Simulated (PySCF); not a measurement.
Positional isomers: norbornane formyl+boryl. Isolated molecules, 0 K electronic values unless said otherwise. One relaxed conformer stands for each flexible species; it need not be the lowest. Strings in code marks are SMILES.

The S1–T1 gap (TDA) from two functionals at the same geometries (PBE0-D4/def2-SVP), both in PySCF: PBE-D3(BJ)/def2-TZVP and B3LYP-D3(BJ)/def2-TZVP. B3LYP has the VWN-RPA correlation part, as in Gaussian. Excitations are Tamm–Dancoff values on a coarser integration grid. The basis has no diffuse functions, so Rydberg states are missing or too high.

```json
[
 {"species": "`C([C@]1([C@H]2CC[C@@H]1CC2)B)=O`", "PBE-D3(BJ)/def2-TZVP (eV)": "0.26", "B3LYP-D3(BJ)/def2-TZVP (eV)": "0.41"},
 {"species": "`B[C@@]1(C=O)C[C@@H]2CC[C@H]1C2`", "PBE-D3(BJ)/def2-TZVP (eV)": "0.15", "B3LYP-D3(BJ)/def2-TZVP (eV)": "0.45"},
 {"species": "`B[C@@]12CC[C@@H](C1)[C@@H](C=O)C2`", "PBE-D3(BJ)/def2-TZVP (eV)": "0.10", "B3LYP-D3(BJ)/def2-TZVP (eV)": "0.60"},
 {"species": "`B[C@]12CC[C@H](CC1)[C@@H]2C=O`", "PBE-D3(BJ)/def2-TZVP (eV)": "0.10", "B3LYP-D3(BJ)/def2-TZVP (eV)": "0.60"},
 {"species": "`B[C@@H]1[C@H]2CC[C@]1(C=O)CC2`", "PBE-D3(BJ)/def2-TZVP (eV)": "0.04", "B3LYP-D3(BJ)/def2-TZVP (eV)": "0.55"},
 {"species": "`B[C@@H]1[C@@H]2CC[C@H]1[C@@H](C=O)C2`", "PBE-D3(BJ)/def2-TZVP (eV)": "0.06", "B3LYP-D3(BJ)/def2-TZVP (eV)": "0.59"},
 {"species": "`B[C@@H]1C[C@@]2(C=O)CC[C@@H]1C2`", "PBE-D3(BJ)/def2-TZVP (eV)": "0.03", "B3LYP-D3(BJ)/def2-TZVP (eV)": "0.61"},
 {"species": "`B[C@@H]1C[C@H]2C[C@@H]1[C@H](C=O)C2`", "PBE-D3(BJ)/def2-TZVP (eV)": "0.12", "B3LYP-D3(BJ)/def2-TZVP (eV)": "0.54"},
 {"species": "`B[C@@H]1C[C@H]2C[C@@H]1C[C@@H]2C=O`", "PBE-D3(BJ)/def2-TZVP (eV)": "0.02", "B3LYP-D3(BJ)/def2-TZVP (eV)": "0.60"},
 {"species": "`B[C@@H]1C[C@H]2CC[C@@H]1[C@H]2C=O`", "PBE-D3(BJ)/def2-TZVP (eV)": "0.61", "B3LYP-D3(BJ)/def2-TZVP (eV)": "0.58"}
]
```

Over these rows, drawn at random from the members with no instability flagged (it was tested for open shells, ions and some series alone), PBE minus B3LYP-D3(BJ): mean -0.41 eV, from -0.59 eV to +0.03 eV.
